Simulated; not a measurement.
Effect of the nuclear size on the astatine ion At+, [Hg] 6p4. Calculated with a radial shooting solver on a logarithmic mesh with Libxc functionals: Dirac Kohn-Sham, BLYP, spin-unpolarised, spherical densities, finite nucleus; open shells are shared between the two j in proportion to 2j + 1; Fermi nuclear charge, rms radius 5.5391 fm. The rms radius is varied about that value; shifts are against it.

rms radius (fm)  total energy shift (eV)  density at nucleus (e/bohr^3)  1s1/2 shift (meV)  2s1/2 shift (meV)  5p1/2 shift (meV)  6s1/2 shift (meV)  6p1/2 shift (meV)  6p3/2 shift (meV)  7s1/2 (empty) shift (meV)
4.5864                             -56.1                      3.831e+06             -22200              -3470              0.146              -6.59              0.377              0.682                     -0.909
5.0683                             -28.5                      3.655e+06             -11200              -1760              0.072              -3.34              0.191              0.346                     -0.460
5.5391                                 0                      3.505e+06              0.000              0.000              0.000              0.000              0.000              0.000                      0.000
6.0875                              34.8                      3.352e+06              13700               2150             -0.082               4.08             -0.233             -0.423                      0.563
6.5638                              66.4                      3.234e+06              26200               4110             -0.151               7.79             -0.443             -0.807                       1.07

Slopes of the eigenvalues against <r^2> in GHz/fm^2, as finite differences over the two radii next to the reference (eigenvalue slopes, not the field-shift constants of lines): 1s1/2 531000, 2s1/2 83200, 5p1/2 -3.27, 6s1/2 158, 6p1/2 -9.01, 6p3/2 -16.3, 7s1/2 (empty) 21.8.

Run times: 5 timed runs behind this took 0.17 to 0.18 s of wall time each (median 0.18 s), on one thread (processor not recorded).
